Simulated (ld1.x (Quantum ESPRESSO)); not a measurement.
# Logarithmic derivatives: titanium (Ti), TM

```json
{
 "Element": "Ti (Z = 22)",
 "Generator": "ld1.x (Quantum ESPRESSO) 7.5",
 "Type": "norm-conserving Troullier–Martins (Kleinman–Bylander form)",
 "Functional": "PBE",
 "Relativity": "scalar-relativistic",
 "Frozen core": "[Ar]",
 "Valence charge": "4",
 "Reference configuration": "3d2 4s2 4p0",
 "Partial waves": "4s (bound): rc 2.20 bohr; 4p (bound, empty): rc 3.45 bohr; 3d (bound): rc 1.10 bohr",
 "Local potential": "the d channel",
 "Core correction": "none"
}
```

The phase is arctan(r·u′/u) with u = r·R(r), unwrapped; energies in Ry, scanned from -2 to 5 Ry. A pole is an energy at which the radial function vanishes at the test radius. The pseudo phase is shifted by a multiple of π to meet the all-electron one at the reference energy, and phase errors are pseudo minus all-electron; the curves can meet again beyond the range given. Levels narrower than the energy grid can be missing from the lists of poles.

Question: For each channel, where are the poles, and over which energies does the pseudopotential scatter like the atom?

Answer:

```tsv
channel	radius (bohr)	reference energy (Ry)	poles, all-electron	poles, pseudo	unbroken range about the reference energy with phases within 0.05 rad	phase error 1 Ry above the reference energy (rad)
s	3.77	-0.33	0.29, 3.96	0.23, 0.82, 4.59	below 0.4	-2.771
p	3.77	-0.11	0.86, 4.59	0.80, 3.06	below 1.2	-0.022
d	3.77	-0.31	-0.25, 1.90	-0.25, 1.90	below 3.3	+0.005
```

Note: ghost states, extra bound levels that the all-electron valence spectrum of the same l lacks: s at -264.2 eV, p at -127.2 eV. A true bound ghost makes a file unfit for plane-wave use.

Phases in the p channel:

| E (Ry) | all-electron | pseudo |
| --- | --- | --- |
| -2.00 | 1.366 | 1.365 |
| -1.52 | 1.328 | 1.327 |
| -1.04 | 1.258 | 1.257 |
| -0.56 | 1.076 | 1.074 |
| -0.08 | -0.098 | -0.098 |
| 0.40 | -1.366 | -1.375 |
| 0.88 | -1.577 | -1.598 |
| 1.36 | -1.691 | -1.763 |
| 1.84 | -1.841 | -2.534 |
| 2.32 | -2.397 | -4.473 |
| 2.80 | -4.185 | -4.663 |
| 3.28 | -4.523 | -4.748 |
| 3.76 | -4.626 | -4.829 |
| 4.24 | -4.682 | -4.977 |
| 4.72 | -4.723 | -5.830 |

Timing: the calculation behind this needed 1.3 s on one thread (processor not recorded).
